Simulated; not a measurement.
`[SiH3][S][AlH][SH]` + `[SiH3][CH2][GaH][SH]` → `[SiH3][CH2][AlH][S][SiH3]` + `[SH][GaH][SH]`  (redistribution)

Program: an electronic-structure code. Geometries: PBE0-D4/def2-TZVP. ΔE: electronic, gas phase. CBS: MP2 limit from def2 TZ/QZ plus the TZ coupled-cluster correction, frozen cores. Functionals use def2-TZVPP. B3LYP here is the variant with VWN-RPA as its local correlation; programs differ in this. For Ga outer-core shells are correlated without core-valence functions, which leaves a few kJ/mol of doubt a bond. Scalar relativity is left out up to krypton. One conformer a species, not always the lowest.

| level | ΔE (kcal/mol) | difference from CCSD(T)/CBS |
| --- | --- | --- |
| PBE-D4 | 2.0 | -1.3 |
| r2SCAN-D4 | 2.1 | -1.2 |
| PBE0-D4 | 2.0 | -1.3 |
| B3LYP-D4 | 1.8 | -1.5 |
| ωB97X-V | 2.1 | -1.2 |
| ωB97M-V | 2.0 | -1.3 |
| B2PLYP | 2.3 | -1.0 |
| PBE | 2.1 | -1.2 |
| r2SCAN | 2.2 | -1.1 |
| PBE0 | 2.2 | -1.1 |
| B3LYP | 1.9 | -1.4 |
| HF/def2-TZVPP | 1.6 | -1.7 |
| MP2/def2-TZVPP | 3.3 | 0.0 |
| SCS-MP2/def2-TZVPP | 3.0 | -0.3 |
| CCSD/def2-TZVPP | 2.8 | -0.5 |
| CCSD(T)/def2-TZVPP | 2.9 | -0.4 |
| HF/def2-QZVPP | 1.6 | -1.7 |
| MP2/def2-QZVPP | 3.6 | 0.3 |
| SCS-MP2/def2-QZVPP | 3.3 | 0.0 |
| HF/CBS(def2) | 1.6 | -1.7 |
| MP2/CBS(def2) | 3.8 | 0.5 |
| CCSD/CBS(def2) | 3.3 | 0.0 |
| CCSD(T)/CBS | 3.3 | 0 |

Largest T1 diagnostic among the species: 0.013.

In def2-TZVPP, CCSD(T) changes the Hartree–Fock value by +1.2 kcal/mol (the triples alone add +0.1 kcal/mol) and MP2 changes it by +1.7 kcal/mol.

CCSD(T)/CBS has its own doubt, a few kJ/mol and more with outer-core shells, so smaller differences from it don't rank the levels.

Wall times of runs on species here (6 to 14 atoms): PBE-D4/def2-TZVPP single point (4 runs), 2.6 to 4.8 s each; B3LYP-D4/def2-TZVPP single point (4 runs), 5.5 to 12 s each; wB97M-V/def2-TZVPP single point (4 runs), 13 to 24 s each; PBE0-D4/def2-TZVP vibrational analysis (3 runs), 2 to 5.4 min each. They ran on 2 to 4 threads of Arm Neoverse V1 or Arm Neoverse V2 (where recorded). Some hosts were shared with other jobs. The program was a development build.
